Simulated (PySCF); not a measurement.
Isomers of C3H8Si. Gas-phase values, no solvent. One relaxed conformer stands for each flexible species; it need not be the lowest. Strings in code marks are SMILES.

The four lowest singlet excitations (Tamm–Dancoff). Level of theory: PBE0-D3(BJ)/def2-TZVP run with PySCF 2.14.0. Excitations are Tamm–Dancoff values on a coarser integration grid. The basis has no diffuse functions, so Rydberg states are missing or too high.

| state | energy (eV) | wavelength (nm) | oscillator strength |
|---|---|---|---|
| S1 | 5.70 | 218 | 0.324 |
| S2 | 5.87 | 211 | 0.063 |
| S3 | 6.25 | 198 | 0.009 |
| S4 | 6.64 | 187 | 0.011 |

Task: Say which member gives these states.
A) `C=[SiH]CC` (C–Si–C–C torsion 0°)
B) `C/C=[SiH]/C`
C) `C=C[SiH2]C` (C–C–Si–C torsion 120°)
D) `C1C[SiH2]C1`

Result: A, `C=[SiH]CC` (C–Si–C–C torsion 0°)
